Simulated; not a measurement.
Ru3.75+, configuration [Kr] 4d(up 3.75, down 0.5) (fractional occupations, a model configuration). Calculated with a radial shooting solver on a logarithmic mesh with Libxc functionals: scalar-relativistic Kohn-Sham, LDA (Slater exchange, Perdew-Wang correlation), spin-polarised, spherical densities, finite nucleus; Fermi nuclear charge, rms radius 4.4809 fm.

Radial electron density D(r) = 4 pi r^2 rho(r):

```
   r/bohr * D(r) (the largest magnitude, 69.8, reaches the edge; | marks zero)
 0.001487 | *
 0.001936 | *
 0.002521 |   *
 0.003283 |     *
 0.004274 |        *
 0.005566 |            *
 0.007247 |                  *
 0.009437 |                         *
  0.01229 |                                *
    0.016 |                                       *
    0.021 |                                           *
  0.02735 |                                          *
  0.03561 |                                       *
  0.04637 |                                     *
  0.06038 |                                        *
  0.07862 |                                                *
   0.1024 |                                                      *
   0.1333 |                                                *
   0.1736 |                                     *
    0.226 |                                   *
   0.2943 |                                         *
   0.3832 |                                      *
    0.499 |                      *
   0.6498 |           *
   0.8461 |          *
    1.102 |         *
    1.435 |     *
    1.868 | *
    2.432 *
    3.167 *
    4.124 *
```

D(r) has 4 maxima, at r = 0.0235, 0.104, 0.319, 0.917 bohr, and minima at 0.0467, 0.205, 0.756 bohr, inside which lie 2.02, 11.08, 29.21 electrons.

Time and hardware: the calculation behind this needed 0.22 s on one thread (processor not recorded).
